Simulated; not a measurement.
Isolated molecules relaxed with PBE0-D4/def2-TZVP; ΔE leaves out vibrations. CBS: MP2 limit from def2 TZ/QZ plus the TZ coupled-cluster correction, frozen cores. This one scheme is used for every species. Functionals use def2-TZVPP. B3LYP here is the variant with VWN-RPA as its local correlation; programs differ in this. HSE06 is defined as in plane-wave codes. For Ge outer-core shells are correlated without core-valence functions, which leaves a few kJ/mol of doubt a bond. Scalar relativity is left out up to krypton. Each species was taken in one conformer, which may not be the lowest.

Consider the ligand exchange at a Ge–N bond: `[NH2][Ge][Cl]` + `CNC` → `C[N](C)[Ge][Cl]` + NH₃.

```csv
level,ΔE (kJ/mol),difference from CCSD(T)/CBS
PBE-D4,-16.5,0.4
revPBE-D4,-18.4,-1.5
BLYP-D4,-18.1,-1.2
B97M-V,-11.3,5.6
PBE0-D4,-12.3,4.6
B3LYP-D4,-13.9,3.0
r2SCANh-D4,-12.2,4.7
r2SCAN0-D4,-10.2,6.7
HSE06-D4,-12.2,4.7
BHLYP-D4,-8.8,8.1
CAM-B3LYP-D4,-8.7,8.2
ωB97X-V,-7.1,9.8
ωB97M-V,-8.1,8.8
B2PLYP,-10.5,6.4
PBE-QIDH,-12.0,4.9
PBE,-10.1,6.8
revPBE,-5.9,11.0
BLYP,-5.4,11.5
r2SCAN,-11.8,5.1
PBE0,-6.5,10.4
B3LYP,-3.6,13.3
r2SCANh,-10.3,6.6
r2SCAN0,-8.0,8.9
HSE06,-6.7,10.2
BHLYP,0.4,17.3
CAM-B3LYP,-2.5,14.4
LC-ωPBE,-2.6,14.3
RPA@PBE/def2-TZVPP,-16.5,0.4
HF/def2-SVP,6.8,23.7
MP2/def2-SVP,-19.5,-2.6
CCSD/def2-SVP,-12.1,4.8
HF/def2-TZVPP,11.1,28.0
MP2/def2-TZVPP,-21.8,-4.9
CCSD(T)/def2-TZVPP,-17.0,-0.1
HF/def2-QZVPP,11.2,28.1
MP2/def2-QZVPP,-21.8,-4.9
SCS-MP2/def2-QZVPP,-15.6,1.3
HF/CBS(def2),11.2,28.1
MP2/CBS(def2),-21.8,-4.9
CCSD/CBS(def2),-11.4,5.5
CCSD(T)/CBS,-16.9,0
```

Largest T1 diagnostic among the species: 0.014.

In def2-TZVPP, CCSD(T) changes the Hartree–Fock value by −28.1 kJ/mol (the triples alone add −5.6 kJ/mol) and MP2 changes it by −32.9 kJ/mol. From r2SCAN to r2SCAN0 (25 % exact exchange), in def2-TZVPP and without D4, ΔE moves by +3.9 kJ/mol. Leaving LDA and LC-ωPBE aside and taking each functional with its dispersion term where it has one, the values spread over 11.2 kJ/mol, from revPBE-D4 to ωB97X-V. LDA lies −8.8 kJ/mol from PBE without D4.

CCSD(T)/CBS has its own doubt, a few kJ/mol and more with outer-core shells, so smaller differences from it don't rank the levels.

Wall-clock times of runs on species here (4 to 11 atoms): LC-wPBE/def2-TZVPP single point (3 runs), 0.75 to 11 s each on 2 to 4 threads; BHLYP-D4/def2-TZVPP single point (4 runs), 0.97 to 11 s each on 2 to 4 threads; CAM-B3LYP-D4/def2-TZVPP single point (4 runs), 0.56 to 13 s each on 2 to 4 threads; wB97X-V/def2-TZVPP single point (4 runs), 1.9 to 22 s each on 2 to 4 threads; CCSD(T)/def2-QZVPP single point, 10 s on 2 threads; PBE0-D4/def2-TZVP vibrational analysis (4 runs), 7.5 s to 8.3 min each on 2 to 4 threads. They ran on various AMD EPYC and Intel Xeon processors (where recorded). Some hosts were shared with other jobs. The program was a development build.
